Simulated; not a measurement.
N+, 6 electrons, occupied as [He] 2s2 2p2. All-electron calculation, Dirac Kohn-Sham, PBEsol, spin-unpolarised, spherical densities, finite nucleus; open shells are shared between the two j in proportion to 2j + 1; Fermi nuclear charge, rms radius 2.5582 fm. Program: a radial shooting solver on a logarithmic mesh with Libxc functionals.

Unscreened Slater integrals over Kohn-Sham orbitals (cm^-1). Large and small components are both included.

integral,value
"F0(2p3/2,2p3/2)",158360
"F2(2p3/2,2p3/2)",72122
"F0(2p3/2,2p1/2)",158430
"G2(2p3/2,2p1/2)",72135
"F0(2p3/2,2s1/2)",158520
"G1(2p3/2,2s1/2)",97092
"F0(2p3/2,1s1/2)",225820
"G1(2p3/2,1s1/2)",24225
"F0(2p1/2,2p1/2)",158500
"F0(2p1/2,2s1/2)",158580
"G1(2p1/2,2s1/2)",97110
"F0(2p1/2,1s1/2)",226050
"G1(2p1/2,1s1/2)",24271
"F0(2s1/2,2s1/2)",159760
"F0(2s1/2,1s1/2)",226000
"G0(2s1/2,1s1/2)",16844
"F0(1s1/2,1s1/2)",899470

Timing: the run behind this needed 0.05 s (wall time) on one thread (processor not recorded).
